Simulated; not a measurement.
Exchange energies: the exact (Fock) value of the Kohn-Sham orbitals and density-functional approximations, as 100 (|E| - |E exact|)/|E exact|, negative where the magnitude is too small. Species: Rb+ [Kr]; Ne3+ [He] 2s2 2p3. Calculated with a radial shooting solver on a logarithmic mesh with Libxc functionals: non-relativistic Kohn-Sham, exchange-only PBE, spin-polarised, spherical densities, point nucleus. Every spin shell is full or empty, so the densities are truly spherical. Functionals are evaluated on that one density, not self-consistently.

functional	Rb+	Ne3+
exact (hartree)	-97.6778	-10.4744
LDA	-5.48	-10.15
B88	+0.06	-0.20
RPBE	-0.17	+0.11
PW91	+0.01	-0.50
APBE	+0.41	+0.43
revTPSS	-0.82	-0.23
MS2	-0.44	+0.22
Tao-Mo	-0.68	+0.08

Timing: of two timed runs behind this, the shorter took 0.07 s of wall time and the longer 0.16 s, on one thread (processor not recorded).
